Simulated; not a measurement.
`C[SiH2]P` + `C1N[SiH2]1` → `PN1C[SiH2]1` + `C[SiH3]` at 500 K and 1 bar (cleavage of the P–Si bond).

Gas-phase electronic energies from the program, PBE0-D4/def2-TZVP geometries. CCSD(T)/CBS is the MP2 limit (def2-TZVPP, def2-QZVPP) plus CCSD(T) − MP2 in def2-TZVPP, frozen cores. This one scheme is used for every species. One conformer a species, not always the lowest.

```tsv
species	CCSD(T)/CBS energy (Eh)	H − E (kJ/mol)	S (J/(mol·K))
`C[SiH2]P`	-672.28696	228.8	376.9
`C1N[SiH2]1`	-384.79623	184.4	311.5
`PN1C[SiH2]1`	-726.33407	217.1	377.5
`C[SiH3]`	-330.73916	189.7	296.8
```

H − E and S are ideal-gas, rigid-rotor, harmonic terms from PBE0-D4/def2-TZVP, for one conformer and one mirror image of each species. 1 Eh = 2625.50 kJ/mol, R = 8.31446 J/(mol·K).

By hand: ΔE, ΔH, ΔS and ΔG.

ΔE = (-726.33407) + (-330.73916) − (-672.28696) − (-384.79623) = 0.00996 Eh = 26.1 kJ/mol. Δ(H − E) = 217.1 + 189.7 − 228.8 − 184.4 = -6.4, so ΔH = 19.7 kJ/mol. ΔS = 377.5 + 296.8 − 376.9 − 311.5 = -14.1 J/(mol·K). ΔG = 19.7 − 500 × (-14.1)/1000 = 26.8 kJ/mol.

By hand: the equilibrium constant, and the temperature at which ΔG would vanish if ΔH and ΔS stayed fixed.

log₁₀ K = −ΔG/(RT ln 10) = -2.8. ΔH and −TΔS have one sign here, so there is no such temperature.

TΔS isn't small against ΔH here. A doubt of 5 kJ/mol in ΔE shifts log₁₀ K by 0.5 here. Other conformers and mirror images would add mixing entropy, several J/(mol·K) or more a flexible species. These are equilibria of isolated gas molecules and say nothing of rates. Largest T1 diagnostic: 0.013 (customary marks: 0.02 for closed shells, 0.045 for open ones).

Wall-clock times of runs on species here (8 to 10 atoms): PBE0-D4/def2-TZVPP single point (4 runs), 0.7 to 4.3 s each on 2 to 4 threads; MP2/def2-QZVPP single point (3 runs), 14 to 27 s each on 2 threads; CCSD(T)/def2-TZVPP single point (4 runs), 3.9 s to 1.9 min each on 2 to 4 threads; PBE0-D4/def2-TZVP vibrational analysis (4 runs), 18 s to 3.1 min each on 2 to 4 threads. They ran on Arm Neoverse V1 or Arm Neoverse V2. The hosts were shared, and the program was a development build.
